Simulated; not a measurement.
Valence configurations of Am I (all share [Rn]). All-electron calculation, Dirac Kohn-Sham, PBE, spin-unpolarised, spherical densities, point nucleus; open shells are shared between the two j in proportion to 2j + 1. Program: a radial shooting solver on a logarithmic mesh with Libxc functionals. Energies are relative to 5f7 7s2; eigenvalues in eV.

| valence | E (eV) | e(5f5/2) | e(5f7/2) | e(6d3/2) | e(6d5/2) | e(7p1/2) |
|---|---|---|---|---|---|---|
| 5f7 7s2 | 0.000 | -3.096 | -1.944 | - | - | - |
| 5f7 6d1 7s1 | 2.702 | -2.705 | -1.557 | -1.282 | -0.910 | - |
| 5f6 7s2 7p1 | 3.794 | -9.058 | -7.803 | - | - | -2.563 |
| 5f7 7s1 7p1 | 3.013 | -4.615 | -3.457 | - | - | -2.114 |
| 5f7.5 7s1.5 | 1.064 | -1.414 | -0.312 | - | - | - |
| 5f7 7p2 | 6.242 | -5.976 | -4.813 | - | - | -2.736 |
| 5f6 6d1 7s2 | 2.440 | -6.541 | -5.296 | -2.456 | -1.902 | - |
| 5f7 7s1.5 7p0.5 | 1.476 | -3.881 | -2.727 | - | - | -1.753 |
| 5f7 6d1 7s0.5 7p0.5 | 4.106 | -3.367 | -2.218 | -1.797 | -1.393 | -1.683 |

NIST lists [Rn] 5f7 7s2 as the ground configuration; this level of theory agrees among the configurations tried. The energies are those of spherical spin-averaged densities, not of single terms. No valid solution was reached for [Rn] 5f8 7s1.

Timing: 10 timed runs behind this (1 unconverged or failed) lasted 0.31 to 3 s of wall time each (median 0.34 s), on one thread (processor not recorded).
